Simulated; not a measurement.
Results of a calculation; reference values are marked as such.
Species: Fe4+. Configuration: [Ne] 3s1.75 3p6 3d4 4f0.25 (fractional occupations, a model configuration).

Code: a radial shooting solver on a logarithmic mesh with Libxc functionals. Model: non-relativistic Kohn-Sham, RPBE, spin-polarised, spherical densities, point nucleus; open shells are filled with parallel spins first.

Energy parts (hartree):
| part | energy |
|---|---|
| total | -1258.34422 |
| kinetic | 1257.47509 |
| electron-nucleus | -2942.93330 |
| Hartree | 480.75305 |
| exchange-correlation | -53.63906 |

Orbitals (lengths in bohr, moments of r in powers of bohr; <r^-3> diverges for s and p1/2; r(90%) holds 90 % of the orbital's charge):
orbital,occ.,eigenvalue (hartree),r(90%),<r^2>,<r^-3>
1s up,1,-257.2319,0.105,0.004689,-
1s down,1,-257.2274,0.105,0.004689,-
2s up,1,-32.10544,0.418,0.08610,-
2s down,1,-32.00830,0.417,0.08569,-
2p up,3,-28.02303,0.388,0.06893,462.4
2p down,3,-27.95003,0.386,0.06852,464.4
3s up,1,-5.74950,1.19,0.7314,-
3s down,0.75,-5.53329,1.19,0.7404,-
3p up,3,-4.53754,1.26,0.7945,62.13
3p down,3,-4.32458,1.27,0.8101,60.65
3d up,4,-2.54963,1.46,0.9809,6.586
3d down,0,-2.34274,1.52,1.044,6.345
4f up,0.25,-0.63430,5.40,15.03,0.05395

The highest occupied level is 4f up at -17.260 eV. The configuration is held as typed, so some empty levels lie below it. Spin moment in Bohr magnetons: 4.5. The density falls to 0.001 e/bohr^3 at r = 2.80 bohr. Virial ratio -V/T = 2.00069. The spin density at the nucleus is 17.55 e/bohr^3 (1s 0.11, 2s -2.25, 3s 19.68), a Fermi contact field of 920 T.

Time and hardware: the calculation behind this took 0.18 s on one thread (processor not recorded).
